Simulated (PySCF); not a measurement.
AlGeH₅O₂S. Atoms are numbered in the order given.

```xyz
10

Ge    -0.1685    -1.7321     0.0000
S      1.3078    -0.0169     0.0000
Al    -0.1152     1.6267     0.0000
O      0.3304     3.2651     0.0000
O     -1.7539     1.1786     0.0000
H     -1.0392    -1.6954    -1.2674
H     -1.0392    -1.6954     1.2674
H      0.7181    -2.9929     0.0000
H      1.2253     3.6148     0.0000
H     -2.5103     1.7710     0.0000
```

The structure is a stationary point at B3LYP-D3(BJ)/def2-SVP. The structure was generated by enumeration; whether it is a known compound was not checked. One conformer was computed; it need not be the lowest.

Computed with PBE/def2-TZVP run with PySCF.

Atomic charges (e):

| atom | meta-Löwdin | IAO | Löwdin |
|---|---|---|---|
| Ge1 | 0.32 | 0.41 | 0.17 |
| S2 | -0.42 | -0.47 | 0.27 |
| Al3 | 1.02 | 1.13 | -0.44 |
| O4 | -0.75 | -0.80 | -0.11 |
| O5 | -0.76 | -0.81 | -0.10 |
| H6 | -0.04 | -0.06 | -0.05 |
| H7 | -0.04 | -0.06 | -0.05 |
| H8 | -0.04 | -0.07 | -0.06 |
| H9 | 0.35 | 0.37 | 0.18 |
| H10 | 0.35 | 0.37 | 0.18 |
